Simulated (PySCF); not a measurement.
C₂H₈N₂, charge -1, doublet, at the geometry of the source list (a state made from the parent by changing its charge; the spin is typed, not shown lowest) (in this run its highest filled SCF level lies above zero, so its values depend strongly on the basis, on diffuse functions most of all); M062X/6-31G*, C-PCM(methanol) run with PySCF.

Here is a job for PySCF.
```python
from pyscf import gto, scf, dft, solvent

mol = gto.M(
    atom='''
N     1.81920000    0.32880000   -0.24680000
C     0.59640000    0.05550000    0.48970000
C    -0.53300000   -0.29160000   -0.47890000
N    -1.74710000   -0.59020000    0.26320000
H     2.57510000    0.54150000    0.39640000
H     1.69300000    1.13770000   -0.85020000
H     0.26930000    0.89670000    1.12620000
H     0.77840000   -0.80250000    1.14040000
H    -0.25250000   -1.18330000   -1.04440000
H    -0.65050000    0.53860000   -1.19900000
H    -2.49040000   -0.86170000   -0.37030000
H    -2.05800000    0.23060000    0.77380000
''',
    basis='6-31g*',
    charge=-1,
    spin=1,
    verbose=4,
)

mf = dft.UKS(mol)
mf.xc = 'm062x'
mf = mf.PCM()
mf.with_solvent.method = 'C-PCM'
mf.with_solvent.eps = 32.613
mf.kernel()
mf.analyze()
```

**Question.** What does PySCF print? Leave out banner, timings and long lists.

**Answer.** 
```
PySCF version 2.14.0

[INPUT] verbose = 4
[INPUT] num. atoms = 12
[INPUT] num. electrons = 35
[INPUT] charge = -1
[INPUT] spin (= nelec alpha-beta = 2S) = 1
[INPUT] symmetry False subgroup None
[INPUT] Mole.unit = angstrom
[INPUT] Symbol           X                Y                Z      unit          X                Y                Z       unit  Magmom
[...]
nuclear repulsion = 132.381084536985
number of shells = 40
number of NR pGTOs = 140
number of NR cGTOs = 72
basis = 6-31g*
ecp = {}

******** <class 'pyscf.solvent._attach_solvent.PCMUKS'> ********
method = PCMUKS
initial guess = minao
damping factor = 0
level_shift factor = 0
DIIS = <class 'pyscf.scf.diis.CDIIS'>
diis_start_cycle = 1
diis_space = 8
diis_damp = 0
SCF conv_tol = 1e-09
SCF conv_tol_grad = None
SCF max_cycles = 50
direct_scf = True
direct_scf_tol = 1e-13
number electrons alpha = 18  beta = 17
XC library pyscf.dft.libxc version 7.1.2
    S. Lehtola, C. Steigemann, M. J. T. Oliveira, and M. A. L. Marques,  SoftwareX 7, 1–5 (2018)
XC functionals = m062x
    Y. Zhao and D. G. Truhlar,  Theor. Chem. Acc. 120, 215 (2008)
    Y. Zhao and D. G. Truhlar,  Theor. Chem. Acc. 120, 215 (2008)
radial grids:
    Treutler-Ahlrichs [JCP 102, 346 (1995); DOI:10.1063/1.469408] (M4) radial grids

becke partition: Becke, JCP 88, 2547 (1988); DOI:10.1063/1.454033
pruning grids: <function nwchem_prune>
grids dens level: 3
symmetrized grids: False
atomic radii adjust function: <function treutler_atomic_radii_adjust>
small_rho_cutoff = 0
******** <class 'pyscf.solvent.pcm.PCM'> (In testing) ********

WARN: PCM is an experimental feature. It is still in testing.
Features and APIs may be changed in the future.

lebedev_order = 29 (302 grids per sphere)
eps = 32.613
frozen = False
Set gradient conv threshold to 3.16228e-05
tot grids = 134504
PCM E_diel = -0.000330235402147335
Solvent Energy = -0.000330235402147335
init E= -190.795398462793

PCM E_diel = -0.0982551026802248
Solvent Energy = -0.0982551026802248
cycle= 1 E= -190.274972356995  delta_E= 0.52  |g|= 0.321  |ddm|= 5.34
PCM E_diel = -0.0868875723648517
Solvent Energy = -0.0868875723648517
cycle= 2 E= -190.287054020714  delta_E= -0.0121  |g|= 0.313  |ddm|=  1.5
PCM E_diel = -0.0906208465023613
Solvent Energy = -0.0906208465023613
cycle= 3 E= -190.330122999791  delta_E= -0.0431  |g|= 0.018  |ddm|= 0.509
PCM E_diel = -0.0912923872660701
Solvent Energy = -0.0912923872660701
cycle= 4 E= -190.330879390717  delta_E= -0.000756  |g|= 0.0116  |ddm|= 0.404
PCM E_diel = -0.0926395005924966
Solvent Energy = -0.0926395005924966
cycle= 5 E= -190.331831291437  delta_E= -0.000952  |g|= 0.0126  |ddm|= 0.467
PCM E_diel = -0.0923372342321773
Solvent Energy = -0.0923372342321773
cycle= 6 E= -190.331639208132  delta_E= 0.000192  |g|= 0.0122  |ddm|= 0.0854
PCM E_diel = -0.0902081486067973
Solvent Energy = -0.0902081486067973
cycle= 7 E= -190.330269151  delta_E= 0.00137  |g|= 0.00303  |ddm|= 1.24
PCM E_diel = -0.090242672462489
Solvent Energy = -0.090242672462489
cycle= 8 E= -190.330292556693  delta_E= -2.34e-05  |g|= 0.0015  |ddm|= 0.0582
PCM E_diel = -0.0902746567933396
Solvent Energy = -0.0902746567933396
cycle= 9 E= -190.330303925257  delta_E= -1.14e-05  |g|= 0.00102  |ddm|= 0.0762
PCM E_diel = -0.0902829482531993
Solvent Energy = -0.0902829482531993
cycle= 10 E= -190.330306665886  delta_E= -2.74e-06  |g|= 0.000672  |ddm|= 0.0468
PCM E_diel = -0.0903022841656373
Solvent Energy = -0.0903022841656373
cycle= 11 E= -190.330307342319  delta_E= -6.76e-07  |g|= 0.000278  |ddm|= 0.0397
PCM E_diel = -0.0903182156826699
Solvent Energy = -0.0903182156826699
cycle= 12 E= -190.330308035241  delta_E= -6.93e-07  |g|= 0.000143  |ddm|= 0.0225
PCM E_diel = -0.0903315736580869
Solvent Energy = -0.0903315736580869
cycle= 13 E= -190.330308360954  delta_E= -3.26e-07  |g|= 7.7e-05  |ddm|= 0.0163
PCM E_diel = -0.0903357790091449
Solvent Energy = -0.0903357790091449
cycle= 14 E= -190.33030841691  delta_E= -5.6e-08  |g|= 3.98e-05  |ddm|= 0.00642
[...]
converged SCF energy = -190.330308435003  <S^2> = 0.75112337  2S+1 = 2.0011231
Total Energy =                        -190.330308435003190
[...]
spin_pop of  0 N 2px      -0.00415
spin_pop of  0 N 2py       0.02187
spin_pop of  0 N 2pz       0.01032
spin_pop of  0 N 3px       0.00082
spin_pop of  0 N 3py       0.00328
spin_pop of  0 N 3pz       0.00172
spin_pop of  0 N 3dxy      0.00003
spin_pop of  0 N 3dyz      0.00008
spin_pop of  0 N 3dz^2    -0.00000
spin_pop of  0 N 3dxz      0.00021
spin_pop of  0 N 3dx2-y2    0.00003
spin_pop of  1 C 1s       -0.00000
spin_pop of  1 C 2s       -0.00014
spin_pop of  1 C 3s        0.00002
spin_pop of  1 C 2px       0.03402
spin_pop of  1 C 2py       0.00777
spin_pop of  1 C 2pz       0.00639
spin_pop of  1 C 3px       0.01451
spin_pop of  1 C 3py       0.00159
spin_pop of  1 C 3pz      -0.00008
spin_pop of  1 C 3dxy      0.00010
spin_pop of  1 C 3dyz      0.00012
spin_pop of  1 C 3dz^2     0.00053
spin_pop of  1 C 3dxz      0.00058
spin_pop of  1 C 3dx2-y2    0.00024
spin_pop of  2 C 1s       -0.00000
spin_pop of  2 C 2s       -0.00010
spin_pop of  2 C 3s        0.00002
spin_pop of  2 C 2px       0.04051
spin_pop of  2 C 2py       0.00242
spin_pop of  2 C 2pz       0.00622
spin_pop of  2 C 3px       0.01604
spin_pop of  2 C 3py       0.00036
spin_pop of  2 C 3pz      -0.00008
spin_pop of  2 C 3dxy      0.00005
spin_pop of  2 C 3dyz      0.00001
spin_pop of  2 C 3dz^2     0.00055
spin_pop of  2 C 3dxz      0.00068
spin_pop of  2 C 3dx2-y2    0.00030
spin_pop of  3 N 1s        0.00000
spin_pop of  3 N 2s        0.10061
spin_pop of  3 N 3s        0.01005
spin_pop of  3 N 2px       0.00341
spin_pop of  3 N 2py       0.01017
spin_pop of  3 N 2pz       0.01404
spin_pop of  3 N 3px       0.00300
spin_pop of  3 N 3py       0.00064
spin_pop of  3 N 3pz       0.00210
spin_pop of  3 N 3dxy      0.00005
spin_pop of  3 N 3dyz      0.00029
spin_pop of  3 N 3dz^2     0.00001
spin_pop of  3 N 3dxz      0.00003
spin_pop of  3 N 3dx2-y2   -0.00002
spin_pop of  4 H 1s        0.11904
spin_pop of  4 H 2s        0.06677
spin_pop of  5 H 1s        0.05986
spin_pop of  5 H 2s        0.03640
spin_pop of  6 H 1s        0.00255
spin_pop of  6 H 2s        0.00050
spin_pop of  7 H 1s        0.00139
spin_pop of  7 H 2s        0.00214
spin_pop of  8 H 1s        0.00176
spin_pop of  8 H 2s        0.00229
spin_pop of  9 H 1s        0.00232
spin_pop of  9 H 2s        0.00049
spin_pop of  10 H 1s        0.11984
spin_pop of  10 H 2s        0.06741
spin_pop of  11 H 1s        0.05993
spin_pop of  11 H 2s        0.03652
 ** Mulliken Spin Density (per atom)  **
spin density of  0 N =      0.14379
spin density of  1 C =      0.06566
spin density of  2 C =      0.06697
spin density of  3 N =      0.14438
spin density of  4 H =      0.18581
spin density of  5 H =      0.09626
spin density of  6 H =      0.00306
spin density of  7 H =      0.00353
spin density of  8 H =      0.00405
spin density of  9 H =      0.00281
spin density of  10 H =      0.18725
spin density of  11 H =      0.09645
 ** Mulliken pop alpha/beta on meta-lowdin orthogonal AOs **
 ** Mulliken pop       alpha | beta **
In total            18.00000 | 17.00000
 ** Mulliken atomic charges   ( Nelec_alpha | Nelec_beta ) **
charge of  0N =     -0.59758  (     3.87069      3.72690 )
charge of  1C =     -0.11681  (     3.09123      3.02558 )
charge of  2C =     -0.11752  (     3.09224      3.02528 )
charge of  3N =     -0.59857  (     3.87148      3.72710 )
charge of  4H =      0.00594  (     0.58993      0.40412 )
charge of  5H =      0.08813  (     0.50406      0.40781 )
charge of  6H =      0.04790  (     0.47758      0.47452 )
charge of  7H =      0.07393  (     0.46480      0.46127 )
charge of  8H =      0.07348  (     0.46529      0.46124 )
charge of  9H =      0.04772  (     0.47754      0.47473 )
charge of  10H =      0.00495  (     0.59115      0.40390 )
charge of  11H =      0.08844  (     0.50400      0.40756 )

WARN: System has nonzero charge -1; the dipole moment is origin-dependent.
Location of origin: [0. 0. 0.]

Dipole moment(X, Y, Z, Debye): -0.49271,  1.89888, -0.10518
```
